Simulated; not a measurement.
A set of 12 reactions (group exchange), with CCSD(T)/CBS values in kJ/mol:

```csv
reaction,ΔE
`BO[SiH2]S[SiH3]` + `[F][GeH3]` → `BO[SiH2][GeH2][F]` + `[SiH3]S`,69.6
`CBC#CCC` + `[CH3][GeH2][F]` → `C[BH][GeH2][CH3]` + `CCC#CF`,283.4
`[AlH2][SiH]([SiH3])CCl` + `C#CN` → `N[SiH]([AlH2])[SiH3]` + `C#CCCl`,-42.9
`O[SiH](O)N[Si](F)(F)F` + `FBF` → `FB(F)[Si](F)(F)F` + `N[SiH](O)O`,125.6
`NBPS` + `C/C=C\F` → `PS` + `C/C(BN)=C\F`,-22.9
`[SiH3][SiH]1[CH2][AlH]1` + `[SiH3][SiH3]` → `[SiH3][SiH2][SiH]1[CH2][AlH]1` + SiH₄,-8.0
`[BH2][Zn][NH2]` + `C=NC=O` → `BC(=O)N=C` + `[NH2][ZnH]`,-13.9
`CBC(O)F` + `FCCl` → `CBC(F)Cl` + `OCF`,-26.7
`O=CC(F)(F)Cl` + SiH₄ → `O=CC(F)(F)[SiH3]` + HCl,-30.4
`F[CH]([SiH3])[SnH3]` + CH₄ → `C[CH]([SiH3])[SnH3]` + H–F,-74.8
`CO[SiH](Cl)C#N` + `C=C` → `C=CC#N` + `CO[SiH2]Cl`,43.0
`F[Si](Cl)(Cl)[O][GeH3]` + `C=C=CC` → `C=C=[CH][GeH3]` + `CO[Si](F)(Cl)Cl`,105.7
```

Calculated with an electronic-structure code (gas phase, PBE0-D4/def2-TZVP geometries, no zero-point term in ΔE). CBS: MP2 limit from def2 TZ/QZ plus the TZ coupled-cluster correction, frozen cores. This one scheme is used for every species. Double bonds are as drawn, so ΔE can hold a change between cis and trans. DFT in def2-TZVPP. B3LYP here is the variant with VWN-RPA as its local correlation; programs differ in this. def2 core potentials past Kr. For Ge, Sn outer-core shells are correlated without core-valence functions, which leaves a few kJ/mol of doubt a bond. Scalar relativity is left out up to krypton. One conformer a species, not always the lowest. Close contacts that the SMILES don't draw, and that count in the energies: Cl···Al 2.56 Å in `[AlH2][SiH]([SiH3])CCl`; O···B 1.66 Å in `BC(=O)N=C`; Cl···B 2.39 Å in `CBC(F)Cl`.

**Question.** Give the mean, mean absolute and largest difference (level minus CCSD(T)/CBS, kJ/mol) for: PBE-D4, r2SCAN-D4, PBE0-D4, B3LYP-D4, B2PLYP, PBE, r2SCAN, PBE0, MP2/def2-TZVPP, SCS-MP2/def2-TZVPP, CCSD/def2-TZVPP, CCSD(T)/def2-TZVPP, HF/CBS(def2), CCSD/CBS(def2). (Best estimate.)

**Answer.** The program gave:
```csv
level,mean,mean absolute,largest
PBE-D4,-4.3,12.5,-27.1
r2SCAN-D4,0.1,7.5,-22.8
PBE0-D4,-2.6,8.3,-19.3
B3LYP-D4,0.2,5.0,23.8
B2PLYP,0.8,5.1,19.6
PBE,-4.4,13.9,27.0
r2SCAN,0.1,8.0,23.5
PBE0,-2.7,9.6,-18.0
MP2/def2-TZVPP,0.1,5.2,-11.3
SCS-MP2/def2-TZVPP,1.4,3.1,9.7
CCSD/def2-TZVPP,0.3,2.3,5.3
CCSD(T)/def2-TZVPP,-0.4,1.7,3.5
HF/CBS(def2),7.6,12.6,27.7
CCSD/CBS(def2),0.6,2.1,6.6
```

The largest T1 diagnostic in the set is 0.018, for `BC(=O)N=C` (customary mark 0.02).

CCSD(T)/CBS is a level of theory with its own doubt, and the functionals carry their triple-zeta basis error, so these figures describe this set and don't rank the functionals.

Wall-clock times of runs on species here (2 to 15 atoms): PBE-D4/def2-TZVPP single point (47 runs), 0.2 to 17 s each on 2 to 4 threads, plus one NVIDIA H100 GPU for 3 of the runs; B3LYP-D4/def2-TZVPP single point (47 runs), 0.25 to 27 s each on 2 to 4 threads, plus one NVIDIA H100 GPU for 3 of the runs; PBE0-D4/def2-TZVP relaxation (46 runs), 0.65 s to 4 min each on 2 to 4 threads, plus one NVIDIA H100 GPU for 3 of the runs; CCSD(T)/def2-TZVPP single point (45 runs), 0.25 s to 20 min each on 2 to 4 threads, plus one NVIDIA H100 GPU for 4 of the runs. They ran on various AMD EPYC, Arm Neoverse and Intel Xeon processors (where recorded). Some hosts and some GPUs were shared, so the times are rough. The program was a development build.
